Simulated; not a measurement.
The numbers below are computed, except where a source is named.
All-electron atom: Rn V in [Hg] 6p2. Code: a radial shooting solver on a logarithmic mesh with Libxc functionals. Model: scalar-relativistic Kohn-Sham, PBE, spin-unpolarised, spherical densities, point nucleus.

Radial electron density D(r) = 4 pi r^2 rho(r):

| r (bohr) | D(r) (e/bohr) |
|---|---|
| 0.002568 | 51.91 |
| 0.003453 | 70.46 |
| 0.004642 | 90.75 |
| 0.006241 | 109.1 |
| 0.008391 | 120.3 |
| 0.01128 | 120.4 |
| 0.01517 | 111.9 |
| 0.02039 | 107.9 |
| 0.02742 | 123.6 |
| 0.03686 | 153.8 |
| 0.04956 | 164.6 |
| 0.06663 | 141.5 |
| 0.08958 | 132.0 |
| 0.1204 | 155.0 |
| 0.1619 | 136.5 |
| 0.2177 | 93.20 |
| 0.2927 | 104.6 |
| 0.3935 | 94.65 |
| 0.5291 | 48.54 |
| 0.7113 | 31.90 |
| 0.9564 | 23.97 |
| 1.286 | 11.91 |
| 1.729 | 5.225 |
| 2.324 | 2.002 |
| 3.125 | 0.4164 |
| 4.201 | 0.03261 |
| 5.648 | 0.0006455 |

D(r) has 4 maxima, at r = 0.00969, 0.0465, 0.129, 0.327 bohr, and minima at 0.0191, 0.0827, 0.232 bohr, inside which lie 1.85, 10.95, 30.06 electrons.

The calculation behind this took 0.18 s on one thread (processor not recorded).
